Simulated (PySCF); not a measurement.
NICS in isomers of C6H9PSi.

NICS is the negative of the GIAO shielding at a point without a nucleus: at the ring centre (0) and 1 Å above and below it (1); zz is the component along the ring normal. Level: GIAO PBE0/pcSseg-1 (PySCF, non-relativistic, gas phase) on the GFN2-xTB geometries, one conformer each. Atom numbers follow the mapped SMILES.

Question: Order these rings by mean NICS(1)zz, lowest (most negative) first (ppm).
A. ring C2–C3–C4–C5–C6–P8 in `[CH3:1][c:2]1[cH:3][cH:4][cH:5][c:6]([SiH3:7])[p:8]1`
B. ring P3–C4–C5–C6–C8 in `[CH:1]#[C:2][P:3]1[CH2:4][CH:5]=[C:6]([SiH3:7])[CH2:8]1`
C. ring C3–C4–C5–C6–C7–C8 in `[SiH3:1][PH:2][c:3]1[cH:4][cH:5][cH:6][cH:7][cH:8]1`

Answer: C (-27.7), A (-25.4), B (-5.3).

```csv
SMILES,ring,NICS(0),NICS(1),NICS(1)zz,HOMA,rms pucker (Å),ring atoms with four or more neighbours
[SiH3]Pc1ccccc1,6-membered carbocycle; formal bonds all aromatic,-8.0,-11.0,-27.7,0.99,0.00,0
Cc1cccc([SiH3])p1,6-membered ring with P; formal bonds all aromatic,-6.8,-10.2,-25.4,0.91,0.00,0
C#CP1CC=C([SiH3])C1,"5-membered ring with P; formal bonds 1 double, 4 single",-2.7,-3.8,-5.3,–,0.11,2
```

NICS(0) gives the same order. The isotropic NICS(1) gives the same order. HOMA uses Krygowski's 1993 parameters; it is left out where a ring has a four-coordinate atom, a triple bond, no multiple bond or a kind of bond without parameters. NICS(1) and NICS(1)zz are means over the two faces.

Run times: 3 timed runs behind this (PBE0/pcSseg-1 NMR shielding; inputs of 17 atoms) needed 26 to 80 s of wall time each, on one thread of Arm Neoverse V2 or Intel Xeon Platinum 8488C (where recorded). Some hosts were shared with other jobs.
